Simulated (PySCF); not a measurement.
PySCF input for C4H7FO2, SMILES O[C@@H]1C[C@@H](O)C1F, PBE/def2-TZVP. Geometry optimised at B3LYP-D3(BJ)/def2-SVP. The structure was generated by enumeration; whether it is a known compound was not checked. One conformer was computed; it need not be the lowest.

```python
import numpy as np
from pyscf import gto, scf, dft, lo
from pyscf.data import radii
from pyscf.prop.polarizability import rks as pol

mol = gto.M(
    atom='''
    O    -1.60184820   -0.27334960    1.21749826
    C    -1.13829878   -0.50583728   -0.09143386
    C     0.08418837   -1.44803384   -0.06369016
    C     0.99631705   -0.20718666    0.05328549
    O     2.20618659   -0.28101865   -0.64282346
    C    -0.16708902    0.60862702   -0.53689650
    F    -0.42477266    1.85887711   -0.00605046
    H    -1.84901874    0.66157946    1.27028517
    H    -1.96266425   -0.76068454   -0.78235659
    H     0.24361401   -1.95248988   -1.02800268
    H     0.10779626   -2.17774098    0.75621222
    H     1.12514019    0.07171946    1.11443093
    H     2.74680628    0.48447091   -0.40918007
    H    -0.07413251    0.69278241   -1.63192290
    ''',
    basis='def2-TZVP',
    charge=0,
    spin=0,
    max_memory=1600,
    verbose=4,
)
mf = dft.RKS(mol, xc='pbe').density_fit(auxbasis='def2-universal-jkfit')
mf.grids.level = 3
mf.conv_tol = 1e-10
mf.max_cycle = 100
mf.kernel()
mf.analyze()

# [left out here: the lines that compute and print the populations, bond orders, multipoles, ESP charges and polarizability]
```

It prints:

```
[...]
MO #252 energy= 8.8495735074227    occ= 0
MO #253 energy= 22.0833743524354   occ= 0
MO #254 energy= 22.2074863317965   occ= 0
MO #255 energy= 22.3155320362004   occ= 0
MO #256 energy= 22.4183825605934   occ= 0
MO #257 energy= 43.511386304626    occ= 0
MO #258 energy= 43.5974839573849   occ= 0
MO #259 energy= 56.842915580415    occ= 0
 ** Mulliken pop on meta-lowdin orthogonal AOs  **
 ** Mulliken pop  **
pop of  0 O 1s            1.99993
pop of  0 O 2s            1.64122
pop of  0 O 3s            0.00498
pop of  0 O 4s            0.00063
pop of  0 O 5s            0.00004
pop of  0 O 2px           1.84127
pop of  0 O 2py           1.51190
pop of  0 O 2pz           1.48804
pop of  0 O 3px           0.00782
pop of  0 O 3py           0.00467
pop of  0 O 3pz           0.00487
pop of  0 O 4px           0.00016
pop of  0 O 4py           0.00038
pop of  0 O 4pz           0.00007
pop of  0 O 3dxy          0.00164
pop of  0 O 3dyz          0.00158
pop of  0 O 3dz^2         0.00304
pop of  0 O 3dxz          0.00174
pop of  0 O 3dx2-y2       0.00306
pop of  0 O 4dxy          0.00012
pop of  0 O 4dyz          0.00010
pop of  0 O 4dz^2         0.00012
pop of  0 O 4dxz          0.00012
pop of  0 O 4dx2-y2       0.00022
pop of  0 O 4f-3          0.00022
pop of  0 O 4f-2          0.00006
pop of  0 O 4f-1          0.00013
pop of  0 O 4f+0          0.00008
pop of  0 O 4f+1          0.00015
pop of  0 O 4f+2          0.00007
pop of  0 O 4f+3          0.00022
pop of  1 C 1s            1.99986
pop of  1 C 2s            0.98328
pop of  1 C 3s            0.00322
pop of  1 C 4s            0.00059
pop of  1 C 5s            0.00007
pop of  1 C 2px           1.01087
pop of  1 C 2py           1.03280
pop of  1 C 2pz           0.84917
pop of  1 C 3px           0.00507
pop of  1 C 3py           0.00316
pop of  1 C 3pz           0.00533
pop of  1 C 4px           0.00041
pop of  1 C 4py           0.00032
pop of  1 C 4pz           0.00059
pop of  1 C 3dxy          0.00149
pop of  1 C 3dyz          0.00176
pop of  1 C 3dz^2         0.00332
pop of  1 C 3dxz          0.00226
pop of  1 C 3dx2-y2       0.00159
pop of  1 C 4dxy          0.00021
pop of  1 C 4dyz          0.00018
pop of  1 C 4dz^2         0.00031
pop of  1 C 4dxz          0.00037
pop of  1 C 4dx2-y2       0.00035
pop of  1 C 4f-3          0.00013
pop of  1 C 4f-2          0.00035
pop of  1 C 4f-1          0.00010
pop of  1 C 4f+0          0.00026
pop of  1 C 4f+1          0.00063
pop of  1 C 4f+2          0.00014
pop of  1 C 4f+3          0.00023
pop of  2 C 1s            1.99985
pop of  2 C 2s            1.02956
pop of  2 C 3s            0.00225
pop of  2 C 4s            0.00121
pop of  2 C 5s            0.00008
pop of  2 C 2px           1.01422
pop of  2 C 2py           1.02804
pop of  2 C 2pz           1.13832
pop of  2 C 3px           0.00294
pop of  2 C 3py           0.00355
pop of  2 C 3pz           0.00293
pop of  2 C 4px           0.00035
pop of  2 C 4py           0.00038
pop of  2 C 4pz           0.00056
pop of  2 C 3dxy          0.00116
pop of  2 C 3dyz          0.00059
pop of  2 C 3dz^2         0.00217
pop of  2 C 3dxz          0.00019
pop of  2 C 3dx2-y2       0.00092
pop of  2 C 4dxy          0.00016
pop of  2 C 4dyz          0.00056
pop of  2 C 4dz^2         0.00032
pop of  2 C 4dxz          0.00027
pop of  2 C 4dx2-y2       0.00030
pop of  2 C 4f-3          0.00032
pop of  2 C 4f-2          0.00009
pop of  2 C 4f-1          0.00114
pop of  2 C 4f+0          0.00008
pop of  2 C 4f+1          0.00007
pop of  2 C 4f+2          0.00022
pop of  2 C 4f+3          0.00012
pop of  3 C 1s            1.99986
pop of  3 C 2s            0.98175
pop of  3 C 3s            0.00354
pop of  3 C 4s            0.00079
pop of  3 C 5s            0.00010
pop of  3 C 2px           0.82837
pop of  3 C 2py           1.03264
pop of  3 C 2pz           1.02962
pop of  3 C 3px           0.00535
pop of  3 C 3py           0.00428
pop of  3 C 3pz           0.00502
pop of  3 C 4px           0.00076
pop of  3 C 4py           0.00031
pop of  3 C 4pz           0.00062
pop of  3 C 3dxy          0.00281
pop of  3 C 3dyz          0.00092
pop of  3 C 3dz^2         0.00221
pop of  3 C 3dxz          0.00260
pop of  3 C 3dx2-y2       0.00136
pop of  3 C 4dxy          0.00024
pop of  3 C 4dyz          0.00020
pop of  3 C 4dz^2         0.00029
pop of  3 C 4dxz          0.00047
pop of  3 C 4dx2-y2       0.00037
pop of  3 C 4f-3          0.00019
pop of  3 C 4f-2          0.00012
pop of  3 C 4f-1          0.00023
pop of  3 C 4f+0          0.00063
pop of  3 C 4f+1          0.00029
pop of  3 C 4f+2          0.00025
pop of  3 C 4f+3          0.00040
pop of  4 O 1s            1.99993
pop of  4 O 2s            1.63473
pop of  4 O 3s            0.00538
pop of  4 O 4s            0.00068
pop of  4 O 5s            0.00004
pop of  4 O 2px           1.40111
pop of  4 O 2py           1.65127
pop of  4 O 2pz           1.79035
pop of  4 O 3px           0.00637
pop of  4 O 3py           0.00424
pop of  4 O 3pz           0.00586
pop of  4 O 4px           0.00009
pop of  4 O 4py           0.00027
pop of  4 O 4pz           0.00013
pop of  4 O 3dxy          0.00218
pop of  4 O 3dyz          0.00282
pop of  4 O 3dz^2         0.00194
pop of  4 O 3dxz          0.00210
pop of  4 O 3dx2-y2       0.00199
pop of  4 O 4dxy          0.00009
pop of  4 O 4dyz          0.00023
pop of  4 O 4dz^2         0.00012
pop of  4 O 4dxz          0.00013
pop of  4 O 4dx2-y2       0.00010
pop of  4 O 4f-3          0.00009
pop of  4 O 4f-2          0.00010
pop of  4 O 4f-1          0.00008
pop of  4 O 4f+0          0.00017
pop of  4 O 4f+1          0.00011
pop of  4 O 4f+2          0.00008
pop of  4 O 4f+3          0.00035
pop of  5 C 1s            1.99986
pop of  5 C 2s            1.00921
pop of  5 C 3s            0.00455
pop of  5 C 4s            0.00095
pop of  5 C 5s            0.00010
pop of  5 C 2px           1.04264
pop of  5 C 2py           0.72010
pop of  5 C 2pz           1.05065
pop of  5 C 3px           0.00429
pop of  5 C 3py           0.00836
pop of  5 C 3pz           0.00493
pop of  5 C 4px           0.00032
pop of  5 C 4py           0.00030
pop of  5 C 4pz           0.00061
pop of  5 C 3dxy          0.00292
pop of  5 C 3dyz          0.00310
pop of  5 C 3dz^2         0.00251
pop of  5 C 3dxz          0.00119
pop of  5 C 3dx2-y2       0.00166
pop of  5 C 4dxy          0.00018
pop of  5 C 4dyz          0.00033
pop of  5 C 4dz^2         0.00044
pop of  5 C 4dxz          0.00019
pop of  5 C 4dx2-y2       0.00047
pop of  5 C 4f-3          0.00040
pop of  5 C 4f-2          0.00009
pop of  5 C 4f-1          0.00028
pop of  5 C 4f+0          0.00099
pop of  5 C 4f+1          0.00009
pop of  5 C 4f+2          0.00014
pop of  5 C 4f+3          0.00027
pop of  6 F 1s            1.99995
pop of  6 F 2s            1.84757
pop of  6 F 3s            0.00417
pop of  6 F 4s            0.00058
pop of  6 F 5s            0.00003
pop of  6 F 2px           1.93071
pop of  6 F 2py           1.61570
pop of  6 F 2pz           1.89075
pop of  6 F 3px           0.00299
pop of  6 F 3py           0.00129
pop of  6 F 3pz           0.00345
pop of  6 F 4px           0.00008
pop of  6 F 4py           0.00012
pop of  6 F 4pz           0.00008
pop of  6 F 3dxy          0.00110
pop of  6 F 3dyz          0.00173
pop of  6 F 3dz^2         0.00066
pop of  6 F 3dxz          0.00021
pop of  6 F 3dx2-y2       0.00184
pop of  6 F 4dxy          0.00009
pop of  6 F 4dyz          0.00019
pop of  6 F 4dz^2         0.00006
pop of  6 F 4dxz          0.00002
pop of  6 F 4dx2-y2       0.00020
pop of  6 F 4f-3          0.00006
pop of  6 F 4f-2          0.00003
pop of  6 F 4f-1          0.00004
pop of  6 F 4f+0          0.00003
pop of  6 F 4f+1          0.00000
pop of  6 F 4f+2          0.00006
pop of  6 F 4f+3          0.00005
pop of  7 H 1s            0.64359
pop of  7 H 2s            0.00790
pop of  7 H 3s            0.00623
pop of  7 H 2px           0.00202
pop of  7 H 2py           0.00090
pop of  7 H 2pz           0.00103
pop of  8 H 1s            0.89764
pop of  8 H 2s            0.00444
pop of  8 H 3s            0.00277
pop of  8 H 2px           0.00074
pop of  8 H 2py           0.00017
pop of  8 H 2pz           0.00038
pop of  9 H 1s            0.86782
pop of  9 H 2s            0.00444
pop of  9 H 3s            0.00257
pop of  9 H 2px           0.00012
pop of  9 H 2py           0.00030
pop of  9 H 2pz           0.00043
pop of  10 H 1s           0.86353
pop of  10 H 2s           0.00463
pop of  10 H 3s           0.00269
pop of  10 H 2px          0.00008
pop of  10 H 2py          0.00029
pop of  10 H 2pz          0.00040
pop of  11 H 1s           0.88420
pop of  11 H 2s           0.00509
pop of  11 H 3s           0.00298
pop of  11 H 2px          0.00044
pop of  11 H 2py          0.00019
pop of  11 H 2pz          0.00071
pop of  12 H 1s           0.64248
pop of  12 H 2s           0.00737
pop of  12 H 3s           0.00616
pop of  12 H 2px          0.00099
pop of  12 H 2py          0.00120
pop of  12 H 2pz          0.00162
pop of  13 H 1s           0.87562
pop of  13 H 2s           0.00582
pop of  13 H 3s           0.00303
pop of  13 H 2px          0.00016
pop of  13 H 2py          0.00036
pop of  13 H 2pz          0.00080
 [note: PySCF takes these on meta-Lowdin orbitals]
 ** Mulliken atomic charges  **
charge of    0O =     -0.51866
charge of    1C =      0.09156
charge of    2C =     -0.23293
charge of    3C =      0.09342
charge of    4O =     -0.51312
charge of    5C =      0.13790
charge of    6F =     -0.30384
charge of    7H =      0.33832
charge of    8H =      0.09387
charge of    9H =      0.12432
charge of   10H =      0.12838
charge of   11H =      0.10639
charge of   12H =      0.34018
charge of   13H =      0.11422
Dipole moment(X, Y, Z, Debye):  0.39542,  0.71908, -0.51435
Mulliken charges [-0.4052  0.0158 -0.1375  0.0274 -0.3857  0.0881 -0.2105  0.3021  0.0871
  0.0958  0.1074  0.0629  0.2992  0.0532] spin [0. 0. 0. 0. 0. 0. 0. 0. 0. 0. 0. 0. 0. 0.]
lowdin charges [ 0.0185 -0.334  -0.1945 -0.347   0.0167 -0.3126  0.1154  0.1753  0.1226
  0.1457  0.1371  0.1414  0.1759  0.1393] spin [0. 0. 0. 0. 0. 0. 0. 0. 0. 0. 0. 0. 0. 0.]
meta_lowdin charges [-0.5187  0.0916 -0.2329  0.0934 -0.5131  0.1379 -0.3038  0.3383  0.0939
  0.1243  0.1284  0.1064  0.3402  0.1142] spin [0. 0. 0. 0. 0. 0. 0. 0. 0. 0. 0. 0. 0. 0.]
IAO charges [-0.5424  0.0639 -0.2891  0.0662 -0.5343  0.1147 -0.3093  0.356   0.1222
  0.1537  0.1586  0.1354  0.3599  0.1444] spin [0. 0. 0. 0. 0. 0. 0. 0. 0. 0. 0. 0. 0. 0.]
bond order O1-C2: Mayer 1.140, Wiberg (Lowdin) 1.582
bond order O1-C3: Mayer -0.066, Wiberg (Lowdin) 0.110
bond order C2-C3: Mayer 0.961, Wiberg (Lowdin) 1.131
bond order C2-C4: Mayer -0.026, Wiberg (Lowdin) 0.279
bond order C3-C4: Mayer 1.007, Wiberg (Lowdin) 1.125
bond order C4-O5: Mayer 1.207, Wiberg (Lowdin) 1.632
bond order O1-C6: Mayer 0.053, Wiberg (Lowdin) 0.119
bond order C2-C6: Mayer 0.982, Wiberg (Lowdin) 1.095
bond order C3-C6: Mayer 0.014, Wiberg (Lowdin) 0.301
bond order C4-C6: Mayer 0.978, Wiberg (Lowdin) 1.115
bond order O5-C6: Mayer -0.052, Wiberg (Lowdin) 0.105
bond order C6-F7: Mayer 1.072, Wiberg (Lowdin) 1.651
bond order O1-H8: Mayer 0.881, Wiberg (Lowdin) 1.002
bond order C2-H8: Mayer 0.009, Wiberg (Lowdin) 0.100
bond order C2-H9: Mayer 0.960, Wiberg (Lowdin) 0.852
bond order C3-H10: Mayer 0.929, Wiberg (Lowdin) 0.844
bond order C3-H11: Mayer 0.926, Wiberg (Lowdin) 0.864
bond order C4-H12: Mayer 0.925, Wiberg (Lowdin) 0.817
bond order C4-H13: Mayer 0.011, Wiberg (Lowdin) 0.103
bond order O5-H13: Mayer 0.896, Wiberg (Lowdin) 1.015
bond order C6-H14: Mayer 0.954, Wiberg (Lowdin) 0.831
dipole / D [ 0.3954  0.7191 -0.5143] traceless quadrupole (Buckingham) / D A [[ 2.4504  2.996   4.8998]
 [ 2.996  -1.7002  1.6624]
 [ 4.8998  1.6624 -0.7501]]
ESP charges [-0.572   0.2496 -0.3639  0.3215 -0.6143 -0.0752 -0.2111  0.3927  0.0209
  0.1406  0.1543  0.037   0.3995  0.1205]
Isotropic polarizability 56.0796239501
Polarizability anisotropy 6.23647897311
 [note: in bohr^3; PySCF takes this from the diagonal elements alone, in the input frame. The off-diagonal elements (xy 0.25, xz -2.97, yz 0.91) are left out, so the true, rotation-invariant anisotropy is larger]
```

Self-consistency was reached.

Cost: very roughly 90 core-seconds.
